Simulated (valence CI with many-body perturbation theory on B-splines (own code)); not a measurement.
# E1 line list for Es⁸⁴⁺

Method: relativistic CI+MBPT: five valence electrons over a frozen Dirac-Fock core [Ne], radial functions for each j: 9 s, 9 p, 8 d, 6 f, 3 g, 1 h, with the one-electron correlation potential Σ1, the two-electron term Σ2, the three-electron term Σ3, Breit, model QED; selected CI, second order for the rest (own B-spline code, finite nucleus).

The last digits are not significant, and no measured levels were compared; by estimate large intervals hold to a few tenths of a per cent, small ones and those within an open d or f shell to about a per cent. Among the levels kept, up to 620 cm⁻¹ of a level comes from second order outside the variational space, and about a tenth of that is noise between levels of different J, which matters for small intervals.

Lines 151 to 200 of 226 in falling wavelength, among levels below 20988 × 10³ cm⁻¹, chosen from the strongest by gf and those to the six lowest levels. Wavelengths and rates use the calculated energies. Electric multipoles are in the length gauge, E1 and E2 with the static RPA response of the core. Weak lines are less certain than strong ones. Lines between different terms over intervals too small for the method are left out, as are lines whose strength nearly cancels. The highest levels of a list are the least certain.

Levels are named by their leading jj configuration (3d3/2^4 stands for four electrons in 3d with j = 3/2), which in mixed levels can hold well under half, so a name can repeat and another be missing. Letters in brackets count levels of one name in rising energy.

```tsv
λ vac (Å)	Upper	Lower	A (s⁻¹)	S (a.u.) with core polarisation	S without
17.93	(3s^2 3p1/2 3p3/2 3d5/2) J=3/2 [b]	(3s^2 3p1/2 3p3/2^2) J=5/2	2.10e+11	2.39e-03	2.41e-03
17.84	(3s 3p1/2^2 3p3/2 3d5/2) J=7/2 [b]	(3s 3p1/2^2 3p3/2^2) J=5/2	6.88e+11	1.54e-02	1.56e-02
17.80	(3s^2 3p1/2 3d3/2 3d5/2) J=3/2 [a]	(3s^2 3p1/2 3p3/2 3d3/2) J=3/2 [a]	2.05e+11	2.29e-03	2.31e-03
17.54	(3s^2 3p1/2 3p3/2 3d5/2) J=3/2 [b]	(3s^2 3p1/2 3p3/2^2) J=3/2	3.14e+08	3.35e-06	3.37e-06
17.46	(3s^2 3p1/2 3d3/2 3d5/2) J=5/2 [a]	(3s 3p1/2^2 3p3/2^2) J=5/2	5.84e+10	9.20e-04	9.29e-04
17.45	(3s^2 3p1/2 3p3/2 3d5/2) J=1/2	(3s^2 3p1/2 3p3/2^2) J=3/2	1.95e+11	1.02e-03	1.03e-03
17.39	(3s^2 3p1/2 3d3/2 3d5/2) J=7/2 [a]	(3s 3p1/2^2 3p3/2^2) J=5/2	5.65e+10	1.17e-03	1.18e-03
17.26	(3s 3p1/2^2 3p3/2 3d5/2) J=3/2 [b]	(3s 3p1/2^2 3p3/2^2) J=5/2	7.44e+10	7.55e-04	7.62e-04
16.52	(3s^2 3p1/2 3d3/2 3d5/2) J=7/2 [b]	(3s^2 3p1/2 3p3/2 3d3/2) J=5/2 [a]	3.05e+10	5.42e-04	5.48e-04
14.99	(3s^2 3p1/2 3p3/2^2) J=3/2	(3s^2 3p1/2^2 3d5/2) J=5/2	2.98e+07	1.99e-07	2.03e-07
14.72	(3s^2 3p1/2 3p3/2^2) J=5/2	(3s^2 3p1/2^2 3d5/2) J=5/2	5.73e+08	5.42e-06	5.48e-06
13.40	(3s 3p1/2^2 3d3/2^2) J=3/2	(3s^2 3p1/2 3p3/2^2) J=1/2	6.32e+04	3.00e-10	3.07e-10
13.07	(3s 3p1/2^2 3d3/2^2) J=3/2	(3s^2 3p1/2 3p3/2^2) J=5/2	2.78e+07	1.23e-07	1.24e-07
12.86	(3s 3p1/2^2 3d3/2^2) J=3/2	(3s^2 3p1/2 3p3/2^2) J=3/2	4.14e+05	1.74e-09	1.74e-09
12.86	(3s 3p1/2^2 3d3/2^2) J=5/2	(3s^2 3p1/2 3p3/2^2) J=5/2	1.56e+07	9.85e-08	9.95e-08
12.75	(3s 3p1/2^2 3d3/2^2) J=1/2	(3s^2 3p1/2 3p3/2^2) J=1/2	6.07e+04	1.24e-10	1.23e-10
12.66	(3s 3p1/2^2 3d3/2^2) J=5/2	(3s^2 3p1/2 3p3/2^2) J=3/2	1.00e+08	6.02e-07	6.07e-07
12.26	(3s 3p1/2^2 3d3/2^2) J=1/2	(3s^2 3p1/2 3p3/2^2) J=3/2	8.50e+07	1.55e-07	1.56e-07
10.71	(3s^2 3p1/2 3p3/2^2) J=3/2	(3s^2 3p1/2^2 3d3/2) J=3/2	8.59e+06	2.08e-08	2.06e-08
10.57	(3s^2 3p1/2 3p3/2^2) J=5/2	(3s^2 3p1/2^2 3d3/2) J=3/2	1.15e+10	4.03e-05	4.08e-05
10.36	(3s^2 3p1/2 3p3/2^2) J=1/2	(3s^2 3p1/2^2 3d3/2) J=3/2	9.70e+08	1.07e-06	1.08e-06
8.588	(3s 3p1/2^2 3p3/2 3d3/2) J=5/2 [a]	(3s^2 3p1/2^2 3d5/2) J=5/2	4.81e+08	9.03e-07	9.05e-07
8.573	(3s 3p1/2^2 3p3/2 3d3/2) J=3/2 [a]	(3s^2 3p1/2^2 3d5/2) J=5/2	6.59e+08	8.20e-07	8.31e-07
8.490	(3s 3p1/2^2 3p3/2 3d3/2) J=7/2	(3s^2 3p1/2^2 3d5/2) J=5/2	9.86e+10	2.38e-04	2.41e-04
8.365	(3s 3p1/2^2 3p3/2 3d3/2) J=3/2 [b]	(3s^2 3p1/2^2 3d5/2) J=5/2	1.19e+10	1.38e-05	1.39e-05
8.339	(3s^2 3p1/2 3d3/2^2) J=5/2	(3s^2 3p1/2^2 3d5/2) J=5/2	1.47e+10	2.52e-05	2.55e-05
8.128	(3s 3p1/2^2 3p3/2 3d3/2) J=5/2 [b]	(3s^2 3p1/2^2 3d5/2) J=5/2	6.81e+09	1.08e-05	1.09e-05
7.790	(3s^2 3p1/2 3d3/2^2) J=3/2	(3s^2 3p1/2^2 3d5/2) J=5/2	1.59e+10	1.48e-05	1.50e-05
6.986	(3s 3p1/2^2 3p3/2 3d3/2) J=5/2 [a]	(3s^2 3p1/2^2 3d3/2) J=3/2	1.10e+11	1.11e-04	1.13e-04
6.976	(3s 3p1/2^2 3p3/2 3d3/2) J=3/2 [a]	(3s^2 3p1/2^2 3d3/2) J=3/2	8.29e+11	5.55e-04	5.61e-04
6.970	(3s 3p1/2^2 3p3/2 3d5/2) J=5/2	(3s^2 3p1/2^2 3d5/2) J=5/2	3.01e+12	3.02e-03	3.05e-03
6.967	(3s 3p1/2^2 3p3/2^2) J=5/2	(3s^2 3p1/2^2 3p3/2) J=3/2	4.38e+12	4.38e-03	4.43e-03
6.957	(3s 3p1/2^2 3p3/2 3d3/2) J=1/2 [a]	(3s^2 3p1/2^2 3d3/2) J=3/2	1.19e+11	3.96e-05	4.00e-05
6.932	(3s 3p1/2^2 3p3/2 3d5/2) J=7/2 [a]	(3s^2 3p1/2^2 3d5/2) J=5/2	5.13e+11	6.75e-04	6.82e-04
6.907	(3s 3p1/2^2 3p3/2 3d5/2) J=3/2 [a]	(3s^2 3p1/2^2 3d5/2) J=5/2	2.16e+12	1.41e-03	1.42e-03
6.859	(3s 3p1/2^2 3p3/2 3d5/2) J=7/2 [b]	(3s^2 3p1/2^2 3d5/2) J=5/2	1.13e+13	1.44e-02	1.46e-02
6.848	(3s^2 3p1/2 3p3/2 3d3/2) J=3/2 [a]	(3s^2 3p1/2^2 3p3/2) J=3/2	4.70e+12	2.98e-03	3.01e-03
6.837	(3s 3p1/2^2 3p3/2 3d3/2) J=3/2 [b]	(3s^2 3p1/2^2 3d3/2) J=3/2	5.66e+12	3.57e-03	3.61e-03
6.820	(3s^2 3p1/2 3d3/2^2) J=5/2	(3s^2 3p1/2^2 3d3/2) J=3/2	4.01e+12	3.77e-03	3.81e-03
6.807	(3s 3p1/2^2 3p3/2^2) J=1/2	(3s^2 3p1/2^2 3p3/2) J=3/2	5.87e+12	1.83e-03	1.85e-03
6.802	(3s^2 3p1/2 3d3/2 3d5/2) J=5/2 [a]	(3s^2 3p1/2^2 3d5/2) J=5/2	9.10e+11	8.48e-04	8.55e-04
6.801	(3s^2 3p1/2 3p3/2 3d3/2) J=5/2 [a]	(3s^2 3p1/2^2 3p3/2) J=3/2	1.21e+09	1.13e-06	1.13e-06
6.790	(3s^2 3p1/2 3d3/2 3d5/2) J=7/2 [a]	(3s^2 3p1/2^2 3d5/2) J=5/2	1.13e+12	1.39e-03	1.41e-03
6.774	(3s^2 3p1/2 3p3/2 3d3/2) J=1/2 [a]	(3s^2 3p1/2^2 3p3/2) J=3/2	5.11e+11	1.57e-04	1.58e-04
6.771	(3s 3p1/2^2 3p3/2 3d5/2) J=3/2 [b]	(3s^2 3p1/2^2 3d5/2) J=5/2	6.98e+12	4.28e-03	4.32e-03
6.764	(3s 3p1/2^2 3p3/2 3d3/2) J=1/2 [b]	(3s^2 3p1/2^2 3d3/2) J=3/2	1.41e+13	4.32e-03	4.37e-03
6.764	(3s^2 3p1/2 3p3/2 3d3/2) J=3/2 [b]	(3s^2 3p1/2^2 3p3/2) J=3/2	4.91e+12	3.00e-03	3.03e-03
6.756	(3s^2 3p1/2 3d3/2 3d5/2) J=5/2 [b]	(3s^2 3p1/2^2 3d5/2) J=5/2	3.18e+12	2.91e-03	2.94e-03
6.738	(3s^2 3p1/2 3d3/2 3d5/2) J=3/2 [a]	(3s^2 3p1/2^2 3d5/2) J=5/2	6.24e+11	3.77e-04	3.81e-04
6.678	(3s 3p1/2^2 3p3/2 3d3/2) J=5/2 [b]	(3s^2 3p1/2^2 3d3/2) J=3/2	4.90e+13	4.32e-02	4.37e-02
```

Cost: the run behind this needed 2.6 min of wall time on one thread of Arm Neoverse V2. The host was shared, so the time is rough.
